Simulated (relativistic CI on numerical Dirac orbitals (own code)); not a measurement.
**Line list: Electric-dipole lines, Bh99+**

These numbers are calculated, not measured: Dirac-Coulomb-Breit CI, orbitals from a KLI potential per configuration, model QED (radiative potential, 1s self-energy scaled to tabulated hydrogen-like ionisation energies), unscaled Slater integrals (own radial code, finite nucleus).

CI space (outside the closed core 1s2): 2s²2p⁴, 2s2p⁵, 2p⁶, 2s²2p³3s, 2s²2p³3p, 2s²2p³3d, 2p⁵3s, 2p⁵3p, 2s2p⁴3s, 2p⁵3d, 2s2p⁴3p, 2s²2p³4s, 2s²2p³4p, 2s2p⁴3d, 2s²2p³4d, 2s²2p²3s², 2s²2p³4f, 2s²2p²3s3p, 2s²2p³5s, 2s²2p²3s3d, 2s²2p³5p, 2s²2p²3p², 2s²2p³5d, 2s²2p³5f, 2s²2p³5g, 2s²2p²3p3d, 2s²2p²3d², 2s2p³3s², 2s2p⁴4s, 2s2p⁴4p, 2s2p³3s3p, 2s2p⁴4d, 2s2p⁴4f, 2s2p³3s3d, 2s2p³3p², 2s2p³3p3d. Levels of other configurations are missing.

```csv
λ vac (Å),Lower,Upper,A (s⁻¹),log gf,S velocity/length
0.4277,2s²2p⁴ ³P2 [1],2s²2p³3d ³D°2 [91],9.21e+15,0.10,1.00
0.4278,2s²2p⁴ ³P2 [1],2s²2p³3d ³F°3 [90],8.64e+15,0.22,1.00
0.5915,2s²2p⁴ ¹D2 [4],2s²2p³3d ³F°3 [113],4.33e+15,0.20,1.00
0.5920,2s2p⁵ ³P°2 [5],2s2p⁴3d ³D3 [139],5.33e+15,0.29,0.99
0.5934,2s²2p⁴ ¹D2 [4],2s²2p³3d ¹D°2 [108],8.83e+15,0.37,1.00
0.5934,2s²2p⁴ ³P1 [3],2s²2p³3d ³D°2 [105],8.38e+15,0.34,1.00
0.5934,2s²2p⁴ ¹D2 [4],2s²2p³3d ¹F°3 [107],8.50e+15,0.50,1.00
0.5942,2s²2p⁴ ³P2 [1],2s²2p³3d ³D°3 [25],1.08e+16,0.60,1.00
0.5947,2s²2p⁴ ³P2 [1],2s²2p³3d ³D°2 [24],4.77e+15,0.10,1.00
0.5951,2s2p⁵ ¹P°1 [6],2s2p⁴3d ¹D2 [142],1.04e+16,0.44,0.99
0.5959,2s2p⁵ ³P°2 [5],2s2p⁴3d ³P2 [136],8.69e+15,0.36,0.99
0.5965,2s2p⁵ ³P°2 [5],2s2p⁴3d ³D3 [134],6.36e+15,0.38,1.00
1.7052,2s²2p³3d ³D°2 [19],2s²2p³4f ³F3 [67],1.11e+15,0.53,1.00
1.7068,2s²2p³3d ³F°3 [20],2s²2p³4f ³G4 [68],1.38e+15,0.73,1.00
1.8057,2s²2p³3d ³F°4 [23],2s²2p³4f ³G5 [72],1.38e+15,0.87,1.00
1.8107,2s²2p³3d ³D°2 [24],2s²2p³4f ³F3 [73],1.12e+15,0.59,1.00
1.8167,2s²2p³3d ³D°3 [25],2s²2p³4f ³F4 [71],1.23e+15,0.74,1.00
3.9038,2s²2p³4f ³G4 [68],2s²2p³5g ³H°5 [163],4.22e+14,1.03,1.00
3.9894,2s²2p³4f ³F4 [71],2s²2p³5g ³G°5 [167],3.97e+14,1.02,1.00
3.9899,2s²2p³4f ³G5 [72],2s²2p³5g ³H°6 [169],4.25e+14,1.12,1.00
```

Terms are leading LS components. Brackets give the number of a level in order of energy, since labels repeat. The list gives strong lines, with weight on those to low levels, among the lowest 260 of 1883 levels, so that lines to higher ones, which can be the strongest, are missing. Levels whose partners in the same complex of configurations lie outside the list can be far off, and so can their lines. Rates are taken at the computed energies, electric ones in the length gauge. A velocity-to-length ratio far from 1 marks an uncertain rate.

At this charge energies of transitions that change n are usually good to better than 1 %, and those within a shell (Δn = 0) to a few per cent.

LS names give the leading component of a level, which can be under half, so a name can repeat, a term be missing and a line seem to break the LS rules.

The run behind this needed 4.2 s on one thread (processor not recorded).
